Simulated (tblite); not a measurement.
A geometry optimisation, step by step.

Species: C4H8F3NSi2.
Numbering: `[CH:1]#[C:2][CH2:3][SiH2:4][NH:5][SiH2:6][C:7]([F:8])([F:9])[F:10]` (hydrogens: H11 on C1; H12, H13 on C3; H14, H15 on Si4; H16 on N5; H17, H18 on Si6)

Computed with GFN2-xTB (tblite), gas phase: L-BFGS steps from a force-field or distance-geometry start until the largest atomic force falls under 0.01 eV/Å. 8 of its 156 geometries are shown.

Step 0: E = -902.7191 eV, largest atomic force 3.559 eV/Å
```
atom  x, y, z in Å  |  force x, y, z in eV/Å
C1      4.295    0.560    0.283   -0.860  -0.449   0.130
C2      3.255   -0.027    0.465    0.223   0.026   0.069
C3      2.020   -0.775    0.725    0.466   0.285   0.144
Si4     0.541   -0.135   -0.260    1.284   1.463  -0.285
N5     -0.848   -1.088    0.040   -0.664  -0.063  -0.080
Si6    -2.193   -0.462   -0.844   -0.272  -3.465  -0.768
C7     -2.728    1.295   -0.656   -0.243   1.270   0.574
F8     -2.827    1.667    0.653   -0.076   0.087  -0.660
F9     -3.939    1.498   -1.221    0.350   0.132   0.250
F10    -1.871    2.156   -1.242   -0.299   0.159   0.102
H11     5.195    1.088    0.117   -0.285  -0.161   0.038
H12     1.770   -0.731    1.793    0.229   0.091  -0.109
H13     2.164   -1.827    0.490    0.256  -0.108  -0.040
H14     0.820   -0.214   -1.708    0.166   0.115   0.069
H15     0.215    1.257    0.140    0.143  -0.390  -0.058
H16    -0.687   -2.037   -0.268   -0.166  -0.109   0.416
H17    -3.277   -1.395   -0.459   -0.017   0.486   0.097
H18    -1.914   -0.825   -2.260   -0.236   0.634   0.109
```

Step 22: E = -903.4377 eV, largest atomic force 0.146 eV/Å
```
atom  x, y, z in Å  |  force x, y, z in eV/Å
C1      4.255    0.534    0.296    0.047   0.018   0.002
C2      3.259   -0.089    0.523   -0.094  -0.016  -0.023
C3      2.025   -0.804    0.740   -0.025   0.004   0.000
Si4     0.655   -0.015   -0.328    0.036   0.073   0.009
N5     -0.816   -0.975   -0.186    0.031  -0.018  -0.041
Si6    -2.294   -0.664   -0.995   -0.041  -0.004   0.047
C7     -2.717    1.197   -0.664   -0.027   0.083   0.008
F8     -2.754    1.549    0.635    0.037  -0.058   0.016
F9     -3.931    1.516   -1.162   -0.025  -0.012  -0.009
F10    -1.853    2.053   -1.252    0.034   0.010  -0.038
H11     5.140    1.067    0.119    0.019  -0.013   0.020
H12     1.768   -0.744    1.799    0.005  -0.054   0.015
H13     2.182   -1.855    0.487   -0.018  -0.020   0.023
H14     1.101   -0.001   -1.728   -0.061   0.000   0.016
H15     0.348    1.319    0.181    0.010  -0.014  -0.014
H16    -0.725   -1.919    0.161    0.096   0.109  -0.019
H17    -3.367   -1.431   -0.387   -0.060  -0.061   0.081
H18    -2.284   -0.732   -2.451    0.037  -0.027  -0.092
```

Step 44: E = -903.4668 eV, largest atomic force 0.128 eV/Å
```
atom  x, y, z in Å  |  force x, y, z in eV/Å
C1      4.264    0.468    0.362   -0.093  -0.060   0.021
C2      3.236   -0.121    0.538    0.110   0.056  -0.033
C3      1.968   -0.789    0.695    0.036   0.008   0.011
Si4     0.651    0.112   -0.352   -0.006  -0.078   0.015
N5     -0.780   -0.908   -0.220    0.001  -0.048   0.009
Si6    -2.305   -0.710   -0.973    0.054  -0.030  -0.081
C7     -2.707    1.160   -0.692   -0.006   0.031   0.009
F8     -2.645    1.510    0.608   -0.031   0.025   0.052
F9     -3.947    1.492   -1.108   -0.024   0.020   0.006
F10    -1.870    2.003   -1.334    0.011  -0.012  -0.072
H11     5.174    0.972    0.224   -0.007  -0.029   0.027
H12     1.693   -0.781    1.752    0.006  -0.003  -0.018
H13     2.075   -1.834    0.391    0.008   0.048  -0.007
H14     1.056    0.160   -1.760    0.001   0.022  -0.006
H15     0.384    1.435    0.196   -0.038  -0.009   0.018
H16    -0.614   -1.833    0.149    0.014   0.060  -0.011
H17    -3.330   -1.459   -0.256    0.016   0.003  -0.014
H18    -2.312   -0.870   -2.431   -0.052  -0.007   0.073
```

Step 66: E = -903.4846 eV, largest atomic force 0.038 eV/Å
```
atom  x, y, z in Å  |  force x, y, z in eV/Å
C1      4.346    0.388    0.466   -0.003   0.011  -0.008
C2      3.265   -0.119    0.538    0.001   0.011   0.003
C3      1.971   -0.747    0.626   -0.001   0.002  -0.009
Si4     0.630    0.193   -0.356   -0.010   0.025  -0.005
N5     -0.755   -0.893   -0.265    0.006   0.008   0.002
Si6    -2.326   -0.744   -0.927   -0.006   0.014   0.022
C7     -2.721    1.141   -0.732    0.015   0.008   0.001
F8     -2.550    1.595    0.526   -0.018   0.008  -0.001
F9     -3.990    1.452   -1.068    0.012  -0.001   0.001
F10    -1.935    1.917   -1.512   -0.015   0.006  -0.013
H11     5.295    0.832    0.406   -0.003   0.006   0.000
H12     1.685   -0.802    1.679    0.010  -0.032  -0.001
H13     2.062   -1.769    0.251    0.001  -0.020   0.021
H14     1.009    0.363   -1.761    0.005   0.000   0.006
H15     0.287    1.456    0.290    0.017  -0.002   0.013
H16    -0.545   -1.810    0.095    0.019  -0.031  -0.005
H17    -3.287   -1.469   -0.105   -0.018   0.012  -0.001
H18    -2.450   -0.977   -2.364   -0.013  -0.026  -0.025
```

Step 89: E = -903.4922 eV, largest atomic force 0.071 eV/Å
```
atom  x, y, z in Å  |  force x, y, z in eV/Å
C1      4.348    0.399    0.501    0.021   0.052  -0.027
C2      3.275   -0.128    0.547   -0.060  -0.036   0.009
C3      1.992   -0.784    0.603   -0.005   0.007  -0.014
Si4     0.635    0.210   -0.309    0.022  -0.009   0.025
N5     -0.738   -0.897   -0.301   -0.003   0.029  -0.002
Si6    -2.346   -0.741   -0.868   -0.015   0.002  -0.020
C7     -2.720    1.155   -0.790   -0.004  -0.007  -0.007
F8     -2.523    1.698    0.427    0.007  -0.001   0.014
F9     -4.004    1.427   -1.109    0.008   0.006  -0.006
F10    -1.969    1.882   -1.644    0.033   0.009  -0.016
H11     5.280    0.876    0.452    0.001  -0.013   0.016
H12     1.715   -0.919    1.652    0.003   0.002  -0.014
H13     2.096   -1.780    0.163    0.003   0.010  -0.005
H14     1.026    0.494   -1.692   -0.010  -0.002   0.005
H15     0.275    1.409    0.440   -0.002   0.013   0.005
H16    -0.494   -1.844   -0.059    0.004  -0.047   0.015
H17    -3.300   -1.357    0.049    0.010  -0.018   0.006
H18    -2.555   -1.095   -2.273   -0.012   0.004   0.017
```

Step 111: E = -903.5001 eV, largest atomic force 0.035 eV/Å
```
atom  x, y, z in Å  |  force x, y, z in eV/Å
C1      4.284    0.482    0.506   -0.022  -0.001  -0.013
C2      3.247   -0.115    0.539    0.017   0.009  -0.004
C3      1.996   -0.828    0.555   -0.010  -0.004   0.007
Si4     0.602    0.202   -0.247    0.004  -0.003  -0.021
N5     -0.748   -0.935   -0.312   -0.006   0.014  -0.001
Si6    -2.378   -0.753   -0.801    0.001   0.002   0.000
C7     -2.643    1.162   -0.842    0.013  -0.004   0.000
F8     -2.467    1.766    0.351   -0.002  -0.013  -0.001
F9     -3.888    1.496   -1.240   -0.010  -0.002   0.003
F10    -1.807    1.788   -1.699    0.005   0.007   0.005
H11     5.194    1.001    0.477    0.017   0.002   0.020
H12     1.737   -1.062    1.591    0.021  -0.013   0.005
H13     2.131   -1.776    0.028   -0.005   0.008  -0.001
H14     0.960    0.590   -1.612   -0.001   0.015  -0.006
H15     0.249    1.337    0.601   -0.012  -0.031  -0.012
H16    -0.483   -1.892   -0.137   -0.022   0.010   0.011
H17    -3.307   -1.279    0.196   -0.006   0.020   0.003
H18    -2.687   -1.175   -2.167    0.017  -0.017   0.005
```

Step 133: E = -903.5030 eV, largest atomic force 0.021 eV/Å
```
atom  x, y, z in Å  |  force x, y, z in eV/Å
C1      4.272    0.510    0.531    0.002   0.005  -0.002
C2      3.248   -0.108    0.527   -0.005  -0.002  -0.001
C3      2.010   -0.846    0.511    0.008   0.002  -0.005
Si4     0.588    0.197   -0.224    0.008  -0.004  -0.001
N5     -0.751   -0.948   -0.322   -0.004  -0.003   0.006
Si6    -2.393   -0.753   -0.765   -0.009   0.007  -0.010
C7     -2.618    1.164   -0.883   -0.005   0.002  -0.005
F8     -2.442    1.790    0.299   -0.014   0.012  -0.010
F9     -3.854    1.510   -1.300   -0.005  -0.010   0.018
F10    -1.766    1.759   -1.746    0.018  -0.008   0.001
H11     5.175    1.044    0.539   -0.005  -0.005   0.004
H12     1.772   -1.146    1.535   -0.003  -0.009  -0.005
H13     2.156   -1.757   -0.074    0.011  -0.005   0.002
H14     0.924    0.657   -1.571   -0.001   0.004  -0.002
H15     0.220    1.276    0.687    0.006   0.010   0.002
H16    -0.493   -1.906   -0.145   -0.003   0.009   0.003
H17    -3.316   -1.181    0.283   -0.006  -0.007   0.004
H18    -2.739   -1.256   -2.094    0.007   0.001   0.000
```

Step 155: E = -903.5052 eV, largest atomic force 0.008 eV/Å
```
atom  x, y, z in Å  |  force x, y, z in eV/Å
C1      4.273    0.513    0.582   -0.001   0.002  -0.002
C2      3.256   -0.115    0.520   -0.001   0.000   0.003
C3      2.029   -0.866    0.443    0.002   0.000   0.001
Si4     0.592    0.206   -0.217    0.002  -0.005   0.004
N5     -0.762   -0.926   -0.266   -0.001   0.002   0.000
Si6    -2.399   -0.747   -0.733    0.002   0.005   0.001
C7     -2.630    1.165   -0.908    0.004   0.002   0.001
F8     -2.463    1.831    0.252    0.003  -0.002   0.002
F9     -3.866    1.489   -1.342   -0.004   0.001   0.003
F10    -1.776    1.734   -1.785   -0.001  -0.003  -0.006
H11     5.168    1.056    0.639   -0.002   0.000   0.000
H12     1.793   -1.248    1.439   -0.001   0.000   0.001
H13     2.192   -1.729   -0.208   -0.001   0.003  -0.002
H14     0.879    0.676   -1.571    0.001   0.001  -0.008
H15     0.274    1.285    0.715    0.000  -0.002   0.003
H16    -0.513   -1.875   -0.035    0.001  -0.007   0.003
H17    -3.332   -1.155    0.314   -0.002   0.000   0.000
H18    -2.723   -1.286   -2.053    0.000   0.001  -0.003
```

**Question.** Summarise the path.

**Answer.** The energy falls by 0.7861 eV from step 0 to step 155; nine tenths of that is first reached at step 20. It falls at every step. The largest force goes from 3.559 to 0.008 eV/Å. Among the bonds Si6–C7 changes most, from 1.846 to 1.933 Å; the atoms move by 0.551 Å rms after alignment.

**Question.** Follow the three bonds and two angles with the largest change from start to end.

**Answer.** 
```
step  E above end (eV)  largest force (eV/Å)  Si6–C7 (Å)  Si4–N5 (Å)  C2–C3 (Å)  Si4–N5–Si6 (°)  N5–Si6–C7 (°)
   0            0.7861                 3.559       1.846       1.711      1.467           109.9          121.3
   7            0.2604                 0.526       1.968       1.760      1.437           118.7          110.5
  13            0.1099                 0.426       1.933       1.754      1.444           124.6          108.1
  20            0.0747                 0.161       1.937       1.765      1.444           124.8          107.3
  27            0.0581                 0.086       1.945       1.760      1.443           127.9          105.2
  34            0.0505                 0.074       1.939       1.760      1.441           128.5          104.8
  40            0.0435                 0.066       1.938       1.760      1.442           128.6          103.6
  47            0.0357                 0.066       1.934       1.761      1.440           128.8          103.1
  54            0.0285                 0.076       1.939       1.760      1.440           128.6          103.7
  61            0.0225                 0.045       1.937       1.763      1.441           129.8          103.7
  67            0.0204                 0.035       1.935       1.763      1.440           130.5          103.4
  74            0.0184                 0.033       1.936       1.764      1.442           130.4          103.8
  81            0.0164                 0.050       1.934       1.765      1.441           131.5          104.1
  88            0.0133                 0.051       1.934       1.764      1.442           132.4          104.8
  94            0.0116                 0.064       1.934       1.764      1.440           132.8          105.0
 101            0.0098                 0.089       1.933       1.764      1.440           132.8          105.3
 108            0.0064                 0.061       1.932       1.764      1.442           132.6          104.3
 115            0.0038                 0.048       1.935       1.766      1.441           132.3          103.8
 121            0.0029                 0.030       1.933       1.765      1.441           132.0          103.6
 128            0.0025                 0.024       1.933       1.765      1.441           131.9          103.8
 135            0.0020                 0.037       1.933       1.765      1.441           132.1          103.9
 142            0.0008                 0.024       1.933       1.764      1.441           131.9          104.1
 148            0.0002                 0.015       1.934       1.765      1.441           132.1          104.1
 155            0.0000                 0.008       1.933       1.765      1.441           132.4          104.0
```

The cost below is that of the whole relaxation. On one thread, Arm Neoverse V1 (aarch64), on a shared host, this took 1.5 s.
